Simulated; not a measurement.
Results of a calculation; reference values are marked as such.
Question: Coulomb parameter of the 5f shell of the uranium ion U2+ in the model configuration [Rn] 5f3 7p1, as a second difference U = [E(n + 0.5) + E(n - 0.5) - 2 E(n)] / (0.5)^2 with all orbitals relaxed. "Bare": the charge of the atom changes with n. "Screened": the 7p shell takes up the change at fixed total charge, which measures U(5f,5f) + U(7p,7p) - 2 U(5f,7p). Level of theory: scalar-relativistic Kohn-Sham, BLYP, spin-unpolarised, spherical densities, finite nucleus; Fermi nuclear charge, rms radius 5.8571 fm (a radial shooting solver on a logarithmic mesh with Libxc functionals). Estimate both.

Answer: U(bare) = 12.290 eV, U(screened by 7p) = 4.515 eV, against the Slater integral F0(5f,5f) = 17.384 eV with frozen orbitals.

Time and hardware: 5 timed runs behind this took 0.14 to 0.16 s of wall time each (median 0.15 s), on one thread (processor not recorded).
